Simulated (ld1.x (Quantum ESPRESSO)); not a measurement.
Building the ultrasoft potential for neptunium (Np) (PBE, scalar-relativistic).

```json
{
 "Element": "neptunium",
 "Generator": "ld1.x (Quantum ESPRESSO) 7.5",
 "Type": "ultrasoft",
 "Functional": "PBE",
 "Relativity": "scalar-relativistic",
 "Frozen core": "[Xe] 4f14 5d10",
 "Valence charge": "15",
 "Reference configuration": "5f4 6s2 6p6 6d0 7s0 7p0 (charge +3)",
 "Partial waves": "6s (bound): rcut 1.80, rcutus 2.05 bohr; 7s (bound, empty): rcut 1.80, rcutus 2.05 bohr; 6p (bound): rcut 2.25, rcutus 2.85 bohr; 7p (bound, empty): rcut 2.25, rcutus 2.85 bohr; 6d (bound, empty): rcut 3.50, rcutus 3.80 bohr; 6d channel at -0.65 Ry: rcut 3.50, rcutus 3.80 bohr; 5f (bound): rcut 1.40, rcutus 1.70 bohr; 5f channel at -1.4 Ry: rcut 1.40, rcutus 1.70 bohr",
 "Local potential": "all-electron potential smoothed inside 3.70 bohr (lloc = -1)",
 "Core correction": "Bessel-smoothed model core inside 1.05 bohr",
 "Augmentation charge": "PSQ, radius 1.15 bohr"
}
```

All-electron outer shells of the reference configuration (PBE, scalar-relativistic, ld1.x):

```tsv
shell	level (eV)	outermost node (bohr)	outermost maximum (bohr)
5p	-240.34	0.40	0.69
5d	-127.65	0.42	0.78
6s	-72.96	0.76	1.32
6p	-46.65	0.87	1.58
5f	-27.07	0.43	1.02
6d	-22.53	1.04	2.15
7s	-22.22	1.68	3.02
7p	-16.13	2.05	3.73
```

Calculated quality:

```json
{
 "Cutoffs needed": "45 Ry and 80 Ry (the cutoffs (Ry, on a coarse ladder) from which the occupation-weighted sum of valence levels, in a spherical-Bessel basis at the reference potential, stays within 10 and 1 mRy of its value at 400 Ry)",
 "Ghost test": "no extra level below or beside the all-electron valence levels (s, p, d, f tested) (spherical-Bessel basis up to 400 Ry, 20 bohr box)",
 "Configuration tests": "test run stopped at test 1 of 7 (negative rho)",
 "Lowest eigenvalue of the overlap operator": "0.02 (d channel)",
 "Density cutoff estimated by the generator": "409 Ry"
}
```

Generation and tests took about 1.3 s on one core of a shared server CPU.
